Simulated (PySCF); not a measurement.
**Basis-set dependence of SnAt at PBE0**

PySCF, UKS reference; doublet, unpaired electrons π ↑; De to Sn + At without counterpoise correction.

```json
{"basis": "cc-pVDZ-PP", "relativity": "scalar-relativistic core potentials", "functions": "46", "Re (Å)": "2.822", "ωe (cm⁻¹)": "170", "De (eV)": "2.81", "μ (D)": "-2.07"}
{"basis": "def2-SVP", "relativity": "scalar-relativistic core potentials", "functions": "52", "Re (Å)": "2.820", "ωe (cm⁻¹)": "171", "De (eV)": "2.81", "μ (D)": "-2.03"}
{"basis": "def2-SVPD", "relativity": "scalar-relativistic core potentials", "functions": "67", "Re (Å)": "2.824", "ωe (cm⁻¹)": "169", "De (eV)": "2.82", "μ (D)": "-2.03"}
```

Problem. How does each smaller set differ from the one with most functions, def2-SVPD?

Solution. cc-pVDZ-PP: -0.2 pm, +0.6 % in ωe, -0.01 eV in De; def2-SVP: -0.4 pm, +1.2 % in ωe, -0.01 eV in De. All at PBE0; the set with most functions is neither the basis-set limit nor always the best.

A positive dipole means Sn(−)At(+). Spin–orbit coupling is left out, which matters for elements this heavy, above all for dissociation energies. The state is the lowest determinant that a PBE0 search found; another state may lie lower at other levels.
